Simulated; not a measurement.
Coupled-cluster diagnostics for Au(NCMe)Br (C₂H₃AuBrN).

Geometry of the singlet (PBE-D4/def2-SVP):

```xyz
8

Au    1.310    1.875    1.598
N     0.373    0.544    0.464
C    -0.173   -0.243   -0.207
C    -0.852   -1.217   -1.038
H    -1.777   -1.570   -0.539
H    -0.193   -2.090   -1.222
H    -1.124   -0.767   -2.014
Br    2.436    3.468    2.956
```

In the def2 sets Au takes a core potential; there is no spin–orbit coupling. Correlated methods freeze 12 core orbitals; core or outer-core shells of Au, Br are correlated, in sets that lack core-valence functions.

(1) Estimate the CCSD(T) correlation energy, the shares of MP2 and (T), T1 and the reference's ⟨S²⟩ for: charge 0, singlet, own geometry in def2-SVP; charge 1, doublet, vertical in def2-SVP; and the rough time on 4 threads of Arm Neoverse V2 on a shared host.

Answers

(1) 
```tsv
state	basis	correlation (eV)	MP2 share (%)	(T) share (%)	T1	⟨S²⟩ (pure)	wall time
charge 0, singlet, own geometry	def2-SVP	-28.580	98.0	3.1	0.016	0.00 (0.00)	24 s
charge 1, doublet, vertical	def2-SVP	-27.762	97.1	3.1	0.022	0.76 (0.75)	2 min
```
Customary marks for T1 are 0.02 (closed shells), 0.045 (open shells) and about 0.05 (3d metals). T1 exceeds 0.02 in 1 of 2 rows and 0.045 in 0; the higher it lies, the less the single-reference result can be trusted.
